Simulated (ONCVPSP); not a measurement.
## What one change does to a pseudopotential (mendelevium (Md), ONCV)

| Property | Result |
| --- | --- |
| Element | mendelevium (Md) |
| Generator | ONCVPSP 4.0.1 |
| Type | optimised norm-conserving Vanderbilt (ONCV) |
| Functional | LDA (Perdew-Zunger) |
| Relativity | scalar-relativistic |
| Frozen core | [Xe] 4f14 5d10 |
| Valence charge | 23 |
| Reference configuration | 5f13 6s2 6p6 7s2 |
| Partial waves | 6s+7s: rc 2.20 bohr, ncon 4, nbas 7, qcut 4.3 1/bohr, 2 projectors; 6p: rc 2.05 bohr, ncon 4, nbas 7, qcut 8.5 1/bohr, 2 projectors, debl 3.3 Ha; d scattering state at 0.04 Ha: rc 2.30 bohr, ncon 3, nbas 6, qcut 3.8 1/bohr, 2 projectors, debl 1.1 Ha; 5f: rc 1.25 bohr, ncon 4, nbas 8, qcut 11.2 1/bohr, 2 projectors, debl 3.7 Ha |
| Local potential | polynomial inside 1.15 bohr (lpopt 5, dvloc0 1 Ha) |
| Core correction | Teter function, fcfact 4.25, rcfact 1.05 |

In the d channel the program set the typed energies aside and used 0.050, 1.150 Ha.

Change: core correction Teter function, fcfact 4.25, rcfact 1.74.

Cutoffs: the cutoffs (Ha) at which the residual kinetic energy of the hardest occupied pseudo-wave falls to 1 and 0.1 mHa per electron; they do not see the model core or the augmentation charge, which bear on the density cutoff. Errors are all-electron minus pseudo energies relative to the spin-unpolarised reference configuration.

Question: Predict the effect on cutoff, ghosts and configuration errors.

Answer: The potential gets neither clearly harder nor softer (61 Ha and 154 Ha → 61 Ha and 154 Ha); both files keep a bound ghost (s); of the 4 tests that both files solve, the error grows in 2 and shrinks in 0 by more than 15 % and 0.3 meV (median size 8.8 → 14.5 meV). A model core, the more so a compact one, raises the density cutoff, which this test does not measure.

```tsv
quantity	base	changed
cutoff, loose	61 Ha	61 Ha
cutoff, tight	154 Ha	154 Ha
bound ghosts	s	s
GHOST(+) flags under 300 eV	p at 93.1 eV, d at 142.3 eV	p at 93.1 eV, d at 142.3 eV
error for 5f13 6s2 6p6 7s1, meV [ΔE 7.09 eV]	-5.4	-5.6
error for 5f13 6s2 6p6 7s0, meV [ΔE 20.14 eV]	-15	-17
error for 5f12 6s2 6p6 7s0, meV [ΔE 48.36 eV]	-7.4	-24
error for 5f13 6s2 6p6 7s0 7p1, meV [ΔE 11.88 eV]	-10	-12
s: phases at 2.23 bohr within 0.05 rad from the reference energy up to (Ha; the scan ends near 5)	n/a	n/a
p: phases at 2.09 bohr within 0.05 rad from the reference energy up to (Ha; the scan ends near 5)	3.4	3.4
d: phases at 2.34 bohr within 0.05 rad from the reference energy up to (Ha; the scan ends near 5)	2.9	2.9
f: phases at 1.27 bohr within 0.05 rad from the reference energy up to (Ha; the scan ends near 5)	to the end of the scan	to the end of the scan
rms error of d²Exc/dni dnj with the model core, mHa	2.87	2.75
```

 A true bound ghost makes a file unfit for plane-wave use even where its test errors are small: the radial tests pick states by their node count and pass the ghost by.

Time and hardware: two timed runs behind this took 6.4 s of wall time each, on one thread (processor not recorded).
